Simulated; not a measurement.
Reactions of C2H7NS2, SMILES `NC(S)CS`.

Computed with an electronic-structure code on PBE0-D4/def2-TZVP structures; ΔE is electronic, products minus reactants. CBS: MP2 limit from def2 TZ/QZ plus the TZ coupled-cluster correction, frozen cores. This one scheme is used for every species, atoms too. Functionals use def2-TZVPP. B3LYP here is the variant with VWN-RPA as its local correlation; programs differ in this. No spin–orbit coupling; open shells (•) take unrestricted orbitals. Spin–orbit coupling would lower the free atoms: a little for C, S. One conformer a species, not always the lowest. Close contacts that the SMILES don't draw, and that count in the energies: S···Al 2.54 Å in `[AlH2][O]CS`.

```csv
reaction,PBE0-D4 (kcal/mol),PBE-D4 (kcal/mol),MP2/CBS(def2) (kcal/mol),B3LYP-D4 (kcal/mol)
`NC(S)CS` + H₂ → `NCCS` + H₂S,-16.3,-14.5,-13.9,-16.4
`NC(S)CS` → 2 C• + 7 H• + N• + 2 S•,1000.7,1020.4,1007.4,994.4
`NC(S)CS` + `[OH][AlH2]` → `[AlH2][O]CS` + `NCS`,7.3,6.7,13.1,8.6
`NC(S)CS` + H₂ → `SCCS` + NH₃,-21.8,-20.5,-21.3,-21.8
`NC(S)CS` + H₂ → `CC(N)S` + H₂S,-16.3,-14.8,-14.5,-16.6
`NC(S)CS` + CH₄ → `CC(N)S` + CH₃SH,3.0,3.6,4.1,3.1
`NC(S)CS` + `OB[SiH3]` → `[SiH3]BOCS` + `NCS`,12.5,11.9,15.5,10.9
`NC(S)CS` + `C=O` → `NC(S)CC=O` + H₂S,-10.6,-10.3,-9.3,-10.2
`NC(S)CS` → `CNCSS`,-2.6,-4.1,0.4,-3.5
`NC(S)CS` → `CC(N)(S)S`,-1.1,-1.3,-2.8,-1.3
```

Problem. Give the CCSD(T)/CBS values in the same order. (Best estimate.)

Solution. The calculation gave: -15.9, 995.2, 11.0, -22.0, -16.3, 3.2, 13.5, -9.9, 0.1, -1.8 kcal/mol.

Largest T1 diagnostic: 0.015, for `C=O`.

Wall-clock times of runs on species here (2 to 13 atoms): PBE-D4/def2-TZVPP single point (18 runs), 0.1 to 3.8 s each on 2 to 4 threads, plus one NVIDIA H100 GPU for one of the runs; PBE0-D4/def2-TZVP vibrational analysis (13 runs), 0.15 s to 3.9 min each on 2 to 4 threads. They ran on various AMD EPYC, Arm Neoverse and Intel Xeon processors (where recorded). Some hosts and some GPUs were shared with other jobs. The program was a development build.
